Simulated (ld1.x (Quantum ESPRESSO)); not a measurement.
## actinium (Ac) PAW: all-electron and pseudo phase curves

Ac (Z = 89), PAW, made with ld1.x (Quantum ESPRESSO) 7.5 (PBE, scalar-relativistic). Core [Xe] 4f14, reference 5d10 6s2 6p6 6d1 7s2 7p0. Waves: 6s (bound): rcut 2.60, rcutus 2.90 bohr; 7s (bound): rcut 2.60, rcutus 2.90 bohr; 6p (bound): rcut 3.20, rcutus 3.50 bohr; 7p (bound, empty): rcut 3.20, rcutus 3.50 bohr; 5d (bound): rcut 1.30, rcutus 1.65 bohr; 6d (bound): rcut 1.30, rcutus 1.65 bohr; 5f channel at 0.05 Ry: rcut 2.45, rcutus 3.25 bohr; 5f channel at 0.9 Ry: rcut 2.45, rcutus 3.25 bohr. Local part: all-electron potential smoothed inside 2.05 bohr (lloc = -1). Core correction: Bessel-smoothed model core, default radius (core density twice the valence density). Augmentation charge: PSQ, inside the norm-conserving radii.

The phase is arctan(r·u′/u) with u = r·R(r), unwrapped; energies in Ry, scanned from -8 to 5 Ry. A pole is an energy at which the radial function vanishes at the test radius. The pseudo phase is shifted by a multiple of π to meet the all-electron one at the reference energy, and phase errors are pseudo minus all-electron; the curves can meet again beyond the range given. Levels narrower than the energy grid can be missing from the lists of poles. n/a: not evaluated, since a narrow level or a reset projector energy made the automatic matching unsafe.

A narrow feature of the pseudo curve, probably an extra level, lies near 0.12 Ry in the s channel; the grid steps over it, so the window and error are not given (n/a).

Problem. For each channel, where are the poles, and over which energies does the pseudopotential scatter like the atom?

Solution.

| channel | radius (bohr) | reference energy (Ry) | poles, all-electron | poles, pseudo | unbroken range about the reference energy with phases within 0.05 rad | phase error 1 Ry above the reference energy (rad) |
| --- | --- | --- | --- | --- | --- | --- |
| s | 3.78 | -0.29 | 1.03 | 1.07 | n/a | n/a |
| p | 3.78 | -0.09 | -1.40, 2.15 | -1.44, 1.25 | -1.1 to 0.2 | -0.214 |
| d | 3.78 | -0.17 | 0.34, 3.97 | 0.34, 4.01 | the whole range | +0.000 |
| f | 3.78 | 0.05 | 0.10, 2.54 | 0.10, 2.43 | below 3.0 | -0.001 |

The ghost test of this file was not conclusive. Its overlap operator is not positive definite in a basis up to 400 Ry (lowest eigenvalue p -0.30), so the file is unfit for use: the generalised eigenproblem breaks down once the basis is large enough, and its test numbers describe a broken file.

Phases in the d channel:

```
E (Ry)  all-electron  pseudo
 -8.00         1.476   1.476
 -7.76         1.475   1.475
 -7.52         1.473   1.473
 -7.28         1.471   1.471
 -7.04         1.470   1.470
 -6.80         1.468   1.468
 -6.56         1.466   1.466
 -6.32         1.464   1.464
 -6.08         1.462   1.462
 -5.84         1.460   1.460
 -5.60         1.457   1.457
 -5.36         1.454   1.454
 -5.12         1.452   1.452
 -4.88         1.448   1.448
 -4.64         1.445   1.445
 -4.40         1.442   1.442
 -4.16         1.438   1.438
 -3.92         1.433   1.433
 -3.68         1.429   1.429
 -3.44         1.423   1.423
 -3.20         1.417   1.417
 -2.96         1.411   1.411
 -2.72         1.403   1.403
 -2.48         1.394   1.394
 -2.24         1.383   1.383
 -2.00         1.370   1.370
 -1.76         1.354   1.354
 -1.52         1.333   1.333
 -1.28         1.304   1.304
 -1.04         1.260   1.260
 -0.80         1.184   1.184
 -0.56         1.013   1.013
 -0.32         0.348   0.348
 -0.08        -1.087  -1.087
  0.16        -1.462  -1.462
  0.40        -1.595  -1.595
  0.64        -1.677  -1.677
  0.88        -1.748  -1.747
  1.12        -1.830  -1.829
  1.36        -1.955  -1.953
  1.60        -2.208  -2.201
  1.84        -2.893  -2.867
  2.08        -3.882  -3.860
  2.32        -4.293  -4.283
  2.56        -4.458  -4.452
  2.80        -4.545  -4.541
  3.04        -4.600  -4.597
  3.28        -4.639  -4.636
  3.52        -4.669  -4.666
  3.76        -4.693  -4.690
  4.00        -4.715  -4.712
  4.24        -4.735  -4.731
  4.48        -4.755  -4.750
  4.72        -4.776  -4.770
  4.96        -4.798  -4.791
```

Timing: the run behind this needed 1.3 s (wall time) on one thread (processor not recorded).
